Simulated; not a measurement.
Reactions of C$_{7}$H$_{12}$O$_{2}$ (`C=CC(=O)OCCCC`).

Isolated molecules relaxed with PBE0-D4/def2-TZVP; ΔE leaves out vibrations. CCSD(T)/CBS adds triple-zeta CCSD(T) − MP2 to the extrapolated MP2 energy (def2 sets, frozen cores). This one scheme is used for every species. Functionals use def2-TZVPP. B3LYP here is the variant with VWN-RPA as its local correlation; programs differ in this. Each species was taken in one conformer, which may not be the lowest.

| reaction | CCSD(T)/CBS(def2) (kJ/mol) |
| --- | --- |
| `C=CC(=O)OCCCC` + `CCCl` → `CCCCOC(=O)CCCl` + `C=C` | 12 |
| `C=CC(=O)OCCCC` + `BNB` → `BN(B)CC` + `C=CC(=O)OCC` | ? |
| `C=CC(=O)OCCCC` → `CC(=O)/C=C(\O)C(C)C` | ? |
| `C=CC(=O)OCCCC` + `N=C[SiH3]` → `CCC(=N)[SiH3]` + `C=CC(=O)OCC` | -22 |
| `C=CC(=O)OCCCC` + HCl → `CCCCCl` + `C=CC(=O)O` | ? |
| `C=CC(=O)OCCCC` + `CCO` → `C=CC(=O)OCC` + `CCCCO` | -1 |
| `C=CC(=O)OCCCC` + CH₄ → `C=CC(=O)OCC` + `CCC` | 8 |
| `C=CC(=O)OCCCC` + `CCCCO` → `CCCCCCCO` + `C=CC(=O)OC` | 13 |
| `C=CC(=O)OCCCC` → `CCC(=O)CC(=O)CC` | -31 |
| `C=CC(=O)OCCCC` → `CC(C)(C)C(=O)CC=O` | -5 |

Fill in the missing values. (Best estimate.)

The program gave: `C=CC(=O)OCCCC` + `BNB` → `BN(B)CC` + `C=CC(=O)OCC`: +23.7 kJ/mol; `C=CC(=O)OCCCC` → `CC(=O)/C=C(\O)C(C)C`: -47.6 kJ/mol; `C=CC(=O)OCCCC` + HCl → `CCCCCl` + `C=CC(=O)O`: -14.6 kJ/mol.

Largest T1 diagnostic: 0.015, for `C=CC(=O)O`.

Wall-clock times of runs on species here (2 to 24 atoms): PBE0-D4/def2-TZVPP single point (21 runs), 0.2 to 9 s each on 2 to 5 threads, plus one NVIDIA H100 GPU for 7 of the runs; PBE0-D4/def2-TZVP vibrational analysis (14 runs), 1.5 s to 4.3 min each on 2 to 4 threads. They ran on various AMD EPYC, Arm Neoverse and Intel Xeon processors (where recorded). Some hosts and some GPUs were shared, so the times are rough. The program was a development build.
